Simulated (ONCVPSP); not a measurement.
Building the ONCV potential for No (Z = 102) (Wu-Cohen, scalar-relativistic).

```json
{
  "Element": "No",
  "Generator": "ONCVPSP 4.0.1",
  "Type": "optimised norm-conserving Vanderbilt (ONCV)",
  "Functional": "Wu-Cohen",
  "Relativity": "scalar-relativistic",
  "Frozen core": "[Xe] 4f14 5d10 5f13",
  "Valence charge": "11",
  "Reference configuration": "6s2 6p6 6d1.5 7s1.5",
  "Partial waves": "6s+7s: rc 2.20 bohr, ncon 5, nbas 9, qcut 6 1/bohr, 2 projectors; 6p: rc 1.55 bohr, ncon 3, nbas 7, qcut 5.9 1/bohr, 3 projectors, debl 3 Ha; 6d: rc 2.50 bohr, ncon 5, nbas 9, qcut 2.4 1/bohr, 1 projector; f scattering state at 0.46 Ha: rc 2.70 bohr, ncon 4, nbas 7, qcut 3.6 1/bohr, 3 projectors, debl 0.4 Ha",
  "Local potential": "polynomial inside 1.10 bohr (lpopt 5, dvloc0 -1 Ha)",
  "Core correction": "polynomial model core, fcfact 0.45"
}
```

* Cutoffs needed: 23 Ha and 64 Ha (the cutoffs (Ha) at which the residual kinetic energy of the hardest occupied pseudo-wave falls to 1 and 0.1 mHa per electron)
* Ghost test: ghosts flagged at negative energy: s at -172.9 eV, f at -11.5 eV; GHOST(+) flagged for d at 28.3 eV, f at 126.9 eV, p at 189.5 eV; a true bound ghost makes a file unfit for plane-wave use
* Configuration tests: 1 of 4 tests not solved or not reliable
* rms error of d²Exc/dni dnj: 10.14 mHa without and 1.85 mHa with the model core

Timing: the ONCVPSP run behind this took 9.3 s of wall time on one thread (processor not recorded).
